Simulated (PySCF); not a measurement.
**Telling isomers of C$_{3}$H$_{12}$N$_{2}$OSi apart by NMR**

Method: NMR shieldings at PBE0/pcSseg-1/GIAO, GFN2-xTB structure, in PySCF (no solvent, no relativistic terms, rapidly exchanging positions averaged, one conformer).

References, each an isolated molecule treated in the same way: 1H, 13C vs TMS. Where no couplings were computed, multiplicities follow the n + 1 count of equivalent neighbours, and m marks all less simple cases (inequivalent or close neighbours, rings, F or P nearby). Shifts are as computed. Against solution values, carbons near 30 ppm lie about +3 ppm off and those near 130 ppm about +5 ppm. Of 1211 compounds with measured shifts, 218 miss one by over three times the rms of a fit or turn the order of signals round; such compounds aren't used in these exercises. OH and NH positions are gas-phase values without hydrogen bonding to other molecules.

(1) Tabulate the signals of `CC[Si](N)(N)OC`, `CN[Si@@H](O)N(C)C` and their relative energies.

(2) What is the quickest way to tell CC[Si](N)(N)OC from CN[Si@@H](O)N(C)C?

Results:

(1) 
```json
{"SMILES": "CC[Si](N)(N)OC", "carbon types": "1×CH2 2×CH3", "δC": "53.1, 9.0, 7.6", "δH": "3.82 (s, 3H), 0.97 (t, 3H), 0.55 (q, 2H), 0.39 (br s, 4H)", "E rel. (kcal/mol)": "0.0"}
{"SMILES": "CN[Si@@H](O)N(C)C", "carbon types": "3×CH3", "δC": "38.5, 29.3", "δH": "4.66 (s, 1H), 2.81 (s, 3H), 2.50 (s, 6H), 1.05 (br s, 1H), 0.39 (br s, 1H)", "E rel. (kcal/mol)": "20.4"}
```

Energies are electronic energies at PBE0/pcSseg-1 on these geometries, without zero-point or thermal terms, each for the one conformer computed, which needn't be the lowest.

(2) Count the carbon signals: 3 against 2. The first has an sp3 CH2 bonded to Si at 7.6 ppm, the second a methyl carbon bonded to N (CH3) at 29.3 ppm. Their most deshielded carbons lie at 53.1 and 38.5 ppm. In the proton spectra the most deshielded non-exchanging signals are 3.82 (s, 3H) and 4.66 (s, 1H).

Cost: of two timed runs behind this (PBE0/pcSseg-1 NMR shielding; inputs of 19 atoms), the shorter needed 30 s of wall time and the longer 43 s, on one thread of Arm Neoverse V1 or Arm Neoverse V2. The hosts were shared with other jobs, which can slow a run.
